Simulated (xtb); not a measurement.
HB₂O₂, charge +1, triplet, at a GFN2-xTB geometry of the parent state (a higher spin typed on purpose: for a closed-shell molecule this is an excited state); xtb 6.7.1 with GFN2-xTB.

The xtb input:
```
$ xtb mol.xyz --gfn 2 --chrg 1 --uhf 2 --json

# file mol.xyz
5

O     -0.00000000    -0.00000000    -2.10876780
B     -0.00000000    -0.00000000    -0.93082013
B      0.00000000     0.00000000     0.70046662
O      0.00000000     0.00000000     1.89489479
H      0.00000000     0.00000000     2.86275160
```

The log (banner, timings and long lists left out):

```
   ID    Z sym.   atoms
    1    8 O      1, 4
    2    5 B      2, 3
    3    1 H      5

           -------------------------------------------------
          |                Calculation Setup                |
           -------------------------------------------------

           -------------------------------------------------
          |                 G F N 2 - x T B                 |
           -------------------------------------------------

          ...................................................
          :                      SETUP                      :
          :.................................................:
          :  # basis functions                  17          :
          :  # atomic orbitals                  17          :
          :  # shells                            9          :
          :  # electrons                        18          :
          :  max. iterations                   250          :
          :  Hamiltonian                  GFN2-xTB          :
          :  restarted?                      false          :
          :  GBSA solvation                  false          :
          :  PC potential                    false          :
          :  electronic temp.          300.0000000     K    :
          :  accuracy                    1.0000000          :
          :  -> integral cutoff          0.2500000E+02      :
          :  -> integral neglect         0.1000000E-07      :
          :  -> SCF convergence          0.1000000E-05 Eh   :
          :  -> wf. convergence          0.1000000E-03 e    :
          :  Broyden damping             0.4000000          :
          :  net charge                          1          :
          :  unpaired electrons                  2          :
          ...................................................

 iter      E             dE          RMSdq      gap      omega  full diag
   1    -10.5763684 -0.105764E+02  0.143E+01    0.00       0.0  T
   2    -10.5847587 -0.839029E-02  0.770E+00    0.00       1.0  T
   3    -10.3509419  0.233817E+00  0.843E+00    0.00       1.0  T
   4    -10.6366825 -0.285741E+00  0.161E+00    0.00       1.0  T
   5    -10.6352723  0.141021E-02  0.177E+00    0.00       1.0  T
   6    -10.6459169 -0.106446E-01  0.653E-01    0.00       1.0  T
   7    -10.6451276  0.789288E-03  0.466E-01    0.00       1.0  T
   8    -10.6462835 -0.115582E-02  0.413E-02    0.00       1.1  T
   9    -10.6462766  0.688077E-05  0.440E-02    0.00       1.0  T
[...]
         :: total energy             -10.506968553584 Eh    ::
[...]
        16                          0.6208679              16.8947
        17                          1.0849242              29.5223
      -------------------------------------------------------------
                  HL-Gap            0.0000000 Eh            0.0000 eV
             Fermi-level           -0.6238881 Eh          -16.9769 eV

     #   Z          covCN         q      C6AA      α(0)
     1   8 O        0.789    -0.042    15.710     5.313
     2   5 B        1.755     0.374    33.424    12.182
     3   5 B        1.755     0.373    33.448    12.186
     4   8 O        1.593    -0.153    16.650     5.507
     5   1 H        0.805     0.449     0.404     0.999

 Mol. C6AA /au·bohr⁶  :        396.871501
 Mol. C8AA /au·bohr⁸  :      12034.849963
 Mol. α(0) /au        :         36.186511

Wiberg/Mayer (AO) data.
largest (>0.10) Wiberg bond orders for each atom

 ---------------------------------------------------------------------------
     #   Z sym  total        # sym  WBO       # sym  WBO       # sym  WBO
 ---------------------------------------------------------------------------
     1   8 O    2.507 --     2 B    2.259     3 B    0.224
     2   5 B    3.115 --     1 O    2.259     3 B    0.823
     3   5 B    2.849 --     4 O    1.788     2 B    0.823     1 O    0.224
     4   8 O    2.605 --     3 B    1.788     5 H    0.772
     5   1 H    0.799 --     4 O    0.772
 ---------------------------------------------------------------------------

Topologies differ in total number of bonds
Writing topology from bond orders to xtbtopo.mol

molecular dipole:
                 x           y           z       tot (Debye)
 q only:        0.000       0.000       1.886
   full:        0.000      -0.000       2.056       5.227
molecular quadrupole (traceless):
                xx          xy          yy          xz          yz          zz
 q only:       -6.155       0.000      -6.155       0.000       0.000      12.311
  q+dip:       -7.637       0.000      -7.637       0.000      -0.000      15.274
   full:       -6.280      -0.000      -6.280       0.000      -0.000      12.559

           -------------------------------------------------
          | TOTAL ENERGY              -10.506968553584 Eh   |
          | GRADIENT NORM               0.185491573145 Eh/α |
          | HOMO-LUMO GAP               0.000000000000 eV   |
           -------------------------------------------------

normal termination of xtb
```
